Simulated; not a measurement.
The first iterations of a band of C$_{2}$H$_{6}$ClFMg (11 atoms, charge 0, multiplicity 1).

All numbers below come from RKS PBE0-D4/STO-3G.

```yaml
movable_images: 5
climbing_image: yes
spring: 5.0 eV/Å²
optimiser: quadratic models (default)
start_path: through a guess of the saddle point
force_threshold: 0.03 eV/Å
iteration_limit: 60
end_points: relaxed
```

First end point:

```xyz
11
Properties=species:S:1:pos:R:3
Mg -0.822 1.134 -0.931
C 0.621 -0.208 -0.683
C 0.611 -0.958 0.676
Cl -1.976 2.504 -2.066
H -0.959 0.550 1.307
F -1.516 1.193 0.812
H 0.585 -0.978 -1.468
H 1.614 0.253 -0.785
H -0.321 -1.524 0.832
H 0.734 -0.274 1.536
H 1.429 -1.690 0.771
```

Last end point:

```xyz
11
Properties=species:S:1:pos:R:3
Mg -1.509 1.418 -0.358
C 1.169 -0.298 -0.384
C 0.105 -0.805 0.612
Cl -3.304 1.207 0.724
H 0.769 0.620 -0.904
F -0.198 1.808 -1.343
H 1.395 -1.076 -1.123
H 2.095 -0.052 0.149
H -0.834 -1.072 0.099
H -0.124 -0.047 1.380
H 0.435 -1.704 1.148
```

| iteration | highest image above the first end (eV) | largest band force component (eV/Å) |
| --- | --- | --- |
| 1 | 7.746 | 35.173 |
| 2 | 2.717 | 15.707 |
| 3 | 0.389 | 6.952 |
| 4 | 0.227 | 2.686 |
| 5 | 0.215 | 1.070 |

**Question.** Does the band converge within its limit, and where does its top end?

**Answer.** The forces met the threshold. It ended after 17 iterations with the highest image 0.154 eV above the first end. A vibrational analysis at the climbing image gives one clearly imaginary mode, 200i cm⁻¹: a first-order saddle point. The orbitals stay closed-shell, which can raise the energy where a bond breaks towards radicals; this wasn't checked here. Limits of this set-up: minimal basis.

Time of the run: 4 min on 1 thread of Intel(R) Xeon(R) Platinum 8259CL CPU @ 2.50GHz (Skylake/Cascade Lake), with other jobs on the host, peak memory 0.18 GiB.
